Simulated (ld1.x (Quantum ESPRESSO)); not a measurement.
# Wu–Cohen ultrasoft dataset for helium (He), scalar-relativistic all-electron reference.

ld1.x (Quantum ESPRESSO) 7.5 input, shortened:

```
&input
   title='He', zed=2., rel=1, dft='WC', iswitch=3,
   config='[He] 2p-2'
 /
 &inputp
   pseudotype=3, tm=.true., lloc=-2, rcloc=0.40,
   nlcc=.false.,
   which_augfun='PSQ', rmatch_augfun=0.45
 /
4
1S  1  0   2.00   0.00  0.60  0.75  0.0
1S  1  0   0.00   3.40  0.60  0.75  0.0
2P  2  1  -2.00   0.25  0.45  0.55  0.0
2P  2  1  -2.00   2.95  0.45  0.55  0.0
 &test
   configts(1)='1s2'
 /
```

All-electron outer shells of the reference configuration (Wu–Cohen, scalar-relativistic, ld1.x):

```json
{"shell": "1s", "level (eV)": "-15.61", "outermost node (bohr)": "–", "outermost maximum (bohr)": "0.57"}
```

Calculated quality:

```
Largest excitation error                  : +1.7 meV (all-electron minus pseudo) for 1s1, out of 2 test configurations
Density cutoff estimated by the generator : 1281 Ry
```

The ghost test of this file was not conclusive.

Generation and tests took about 2.1 s on one core of a shared server CPU.
